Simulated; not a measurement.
Consider the silylene formation by 1,1-elimination: `NC(F)[SiH2]Cl` → `NCF` + `[SiH]Cl`.

Gas-phase electronic energies from the program, PBE0-D4/def2-TZVP geometries. CBS: MP2 limit from def2 TZ/QZ plus the TZ coupled-cluster correction, frozen cores. This one scheme is used for every species. Functionals use def2-TZVPP. One conformer a species, not always the lowest.

```csv
level,ΔE (kJ/mol),difference from CCSD(T)/CBS
r2SCAN-D4,189.5,17.3
ωB97M-V,168.1,-4.1
B2PLYP,163.0,-9.2
PBE,161.6,-10.6
r2SCAN,186.8,14.6
MP2/def2-TZVPP,182.6,10.4
CCSD(T)/def2-TZVPP,165.7,-6.5
HF/def2-QZVPP,151.5,-20.7
SCS-MP2/def2-QZVPP,175.7,3.5
MP2/CBS(def2),189.0,16.8
CCSD(T)/CBS,172.2,0
```

Largest T1 diagnostic among the species: 0.013.

From PBE to PBE0 (25 % exact exchange), in def2-TZVPP and without D4, ΔE moves by +10.0 kJ/mol. In def2-TZVPP, CCSD(T) changes the Hartree–Fock value by +14.5 kJ/mol (the triples alone add +3.5 kJ/mol) and MP2 changes it by +31.3 kJ/mol.

CCSD(T)/CBS has its own doubt, a few kJ/mol and more with outer-core shells, so smaller differences from it don't rank the levels.

Wall times of runs on species here (3 to 10 atoms): PBE0-D4/def2-TZVPP single point (3 runs), 0.91 to 3.6 s each on 2 to 4 threads; PBE0-D4/def2-TZVP vibrational analysis (2 runs), 11 to 32 s each on 2 threads. They ran on Arm Neoverse V1 or Arm Neoverse V2 (where recorded). Some hosts were shared, so the times are rough. The program was a development build.
